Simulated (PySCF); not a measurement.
Isomers of C4H12BP, one conformer each. Level of theory: core-valence-separated Tamm–Dancoff BHandHLYP/aug-pcX-1 (pcseg-1 on H, def2-SVPD on P) in PySCF, non-relativistic, gas phase, PBE0-D3(BJ)/def2-SVP geometry. The energies are unshifted.

P. `CC(C)(C)BP`
Q. `CCCB(C)P`

Main lines, eV (oscillator strength):
1. C K: 284.8 (0.005), 284.9 (0.015), 285.1 (0.009), 285.4 (0.007), 285.5 (0.027); B K: 186.1 (0.090), 191.5 (0.022)
2. C K: 284.6 (0.004), 284.6 (0.003), 285.3 (0.010), 285.4 (0.014), 285.5 (0.014); B K: 185.7 (0.088), 190.8 (0.010), 191.7 (0.015), 192.1 (0.018)
Listed: the first five lines at most of each edge with a tenth or more of its strongest line's intensity; roots within 0.03 eV on the same or equivalent atoms are summed. Only the lowest roots were sought, and the top ones are left out.

Which spectrum belongs to which isomer?

1 = Q, 2 = P.
- P: first C line listed at 284.6 eV, hole on the methyl carbon; first B line listed at 185.7 eV, hole on the three-coordinate boron.
- Q: first C line listed at 284.8 eV, hole on the sp3 carbon bound to boron; first B line listed at 186.1 eV, hole on the three-coordinate boron.

What are the ground-state energies of the isomers at BHandHLYP/aug-pcX-1 (pcseg-1 on H, def2-SVPD on P), relative to the lowest?

P 51.5, Q 0.0 kJ/mol (electronic energies on these geometries, no dispersion or zero-point terms).

Of two timed runs behind this (inputs of 18 atoms), the shorter took 45 s of wall time and the longer 48 s, on one thread of Arm Neoverse N1. The hosts were shared with other jobs, which can slow a run.
